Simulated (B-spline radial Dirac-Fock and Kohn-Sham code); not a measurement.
**Scattering functions of Pa³⁶⁺**

System: protactinium as Pa³⁶⁺ in the configuration [Kr] 4d10 4f9.

Calculated with a radial finite-basis atomic code, using configuration-average Dirac-Fock orbitals. f₀ is the Fourier transform of the spherical electron density, S the Waller-Hartree incoherent function, and s = sin θ/λ.

| s (Å⁻¹) | f₀ | S |
| --- | --- | --- |
| 0 | 55.000 | 0.000 |
| 0.05 | 54.928 | 0.052 |
| 0.1 | 54.712 | 0.208 |
| 0.15 | 54.355 | 0.465 |
| 0.2 | 53.861 | 0.818 |
| 0.25 | 53.236 | 1.264 |
| 0.3 | 52.486 | 1.793 |
| 0.35 | 51.621 | 2.400 |
| 0.4 | 50.649 | 3.074 |
| 0.45 | 49.580 | 3.808 |
| 0.5 | 48.427 | 4.591 |
| 0.6 | 45.911 | 6.271 |
| 0.7 | 43.198 | 8.044 |
| 0.8 | 40.380 | 9.849 |
| 0.9 | 37.546 | 11.641 |
| 1 | 34.773 | 13.386 |
| 1.1 | 32.124 | 15.064 |
| 1.2 | 29.647 | 16.666 |
| 1.4 | 25.325 | 19.641 |
| 1.6 | 21.904 | 22.343 |
| 1.8 | 19.315 | 24.823 |
| 2 | 17.395 | 27.112 |
| 2.5 | 14.341 | 32.052 |
| 3 | 12.217 | 35.899 |
| 3.5 | 10.287 | 38.825 |
| 4 | 8.573 | 41.097 |
| 5 | 6.216 | 44.446 |
| 6 | 5.055 | 46.821 |

f₀ starts at the number of electrons, 55, and has fallen to half at s ≈ 1.30 Å⁻¹. The sum of ⟨r²⟩ over the electrons is 3.924 bohr².
